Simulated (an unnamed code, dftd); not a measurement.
Species: H3SiO, charge 0, doublet. H3SiO (SMILES [SiH2]O, doublet).
B3LYP-D3(BJ)/def2-TZVP minimum from the unnamed code:
```
Si
O 1 1.6585
H 2 0.9610 1 118.01
H 1 1.4847 2 105.38 3 -170.62
H 1 1.4946 4 110.37 2 -119.93
```
Charge 0, spin multiplicity 2.

Quantity: enthalpy of formation at 298 K (by atomisation, with harmonic B3LYP-D3(BJ) thermal terms and the atoms' measured values of the G2/97 table; no spin-orbit terms), in kcal/mol. Radicals and triplets start from unrestricted determinants; spin-orbit coupling is neglected. Cores are frozen in correlated methods. Rows without X2C or -DK are non-relativistic. CBS(X,Y): correlation extrapolated as X^-3, Hartree-Fock from the larger set (Q,5: extrapolated as (X+1)exp(-9√X)). A bracket is a step between two methods taken in the basis named. The functionals are non-relativistic, so their misses hold any scalar relativity. Double hybrids freeze cores in their MP2 part. 'core' is core correlation in cc-pwCVTZ (1s frozen past Ne), 'X2C' scalar relativity in cc-pVTZ-DK, both at CCSD(T). Where a partner has so few electrons that a lower coupled-cluster level is exact, that level stands in.

| level | program | enthalpy of formation at 298 K (kcal/mol) | difference against the last row |
|---|---|---|---|
| HF/CBS(cc-pV(Q+d)Z,cc-pV(5+d)Z) | unnamed code | 71.3 | 99.7 |
| PBE-D3(BJ)/def2-TZVPD | unnamed code + dftd3 | -28.7 | -0.3 |
| r2SCAN-D4/def2-TZVPD | unnamed code + dftd4 | -29.4 | -1.0 |
| r2SCAN/def2-TZVPD | unnamed code | -29.1 | -0.7 |
| wB97M-V/def2-TZVPD | unnamed code | -26.7 | 1.7 |
| B2PLYP/def2-TZVPD | unnamed code | -22.5 | 5.9 |
| B2GP-PLYP-D4/def2-TZVPD | unnamed code + dftd4 | -21.8 | 6.6 |
| MP2/cc-pV(D+d)Z | unnamed code | 5.4 | 33.8 |
| MP2/CBS(cc-pV(T+d)Z,cc-pV(Q+d)Z) | unnamed code | -34.1 | -5.7 |
| CCSD(T)/cc-pV(T+d)Z | unnamed code | -17.2 | 11.2 |
| CCSD(T)/CBS(cc-pV(T+d)Z,cc-pV(Q+d)Z) | unnamed code | -29.4 | -1.0 |
| CCSDT(Q)/cc-pV(T+d)Z | unnamed code | -17.2 | 11.2 |
| CCSD(T)/CBS(cc-pV(Q+d)Z,cc-pV(5+d)Z) + [CCSDT(Q) - CCSD(T)]/cc-pV(D+d)Z + core + X2C | unnamed code | -28.8 | -0.4 |
| CCSD(T)/CBS(cc-pV(Q+d)Z,cc-pV(5+d)Z) + [CCSDT(Q) - CCSD(T)]/cc-pV(T+d)Z + core + X2C | unnamed code | -28.4 | 0.0 |
